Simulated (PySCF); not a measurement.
BH2F, SMILES BF. Geometry optimised at PBE0-D3(BJ)/def2-TZVPD.

TDDFT-ωB97X/def2-TZVPD in PySCF 2.14.0 puts the lowest singlet excitations at 6.20, 9.13, 9.75, 10.06, 10.56, 10.88 eV.

Question: What are the lowest excitation roots from ADC(2)/aug-cc-pVDZ in PySCF? (Estimate from the structure and the level; the computed values follow.)

Answer: 6.35, 9.08, 9.50, 9.97, 10.28, 10.48 eV. S1 differs by 0.15 eV (second minus first; roots are paired by order, and the bases may differ).
